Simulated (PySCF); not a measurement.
**NQR parameters of [W(CCH)(CO)5]- (SMILES C#[C][W-](<-[C-]#[O+])(<-[C-]#[O+])(<-[C-]#[O+])(<-[C-]#[O+])<-[C-]#[O+])**

Geometry:
```tsv
atom	x (Å)	y (Å)	z (Å)
W1	0.000	-0.002	-0.401
C2	-0.008	-0.007	1.808
C3	-0.011	-0.010	3.037
H4	-0.015	-0.013	4.111
C5	0.005	0.001	-2.419
O6	0.007	0.001	-3.582
C7	2.055	-0.018	-0.330
O8	3.205	-0.026	-0.288
C9	-2.055	0.014	-0.341
O10	-3.206	0.023	-0.305
C11	0.017	2.053	-0.329
O12	0.027	3.203	-0.285
C13	-0.016	-2.057	-0.336
O14	-0.024	-3.208	-0.296
```

Total charge -1.

[PySCF integrals, density fitting: field gradients with picture change; PBE0/pcSseg-1 (x2c-TZVPall-2c with s functions decontracted on W), spin–orbit X2C-1e with SNSO screening, gas phase, finite nuclei, PBE0-D3(BJ)/def2-SVP geometry]

Quadrupole moments (barn): 17O -0.02558.

Question: Give Vzz, the asymmetry η and eQq/h.

Answer: 
```tsv
nucleus	atoms	Vzz (au)	η	eQq/h (MHz)
17O	O6	0.029	0.01	-0.18
17O	O8/O10/O12/O14	-0.129	0.93	0.78
```

Question: What do the heavy atoms' gradients become without picture change?

Answer: 
| atoms | with picture change | without |
| --- | --- | --- |
| W1 | -1.344 | -1.378 |

Vzz in au. Without picture change the untransformed operator acts on decoupled orbitals, whose amplitude near the nucleus is too large.

The PySCF run behind this (14 atoms in its input) took 25 min on one thread of Arm Neoverse V1, with a peak memory of 2.6 GiB. The host was shared, so the time is rough.
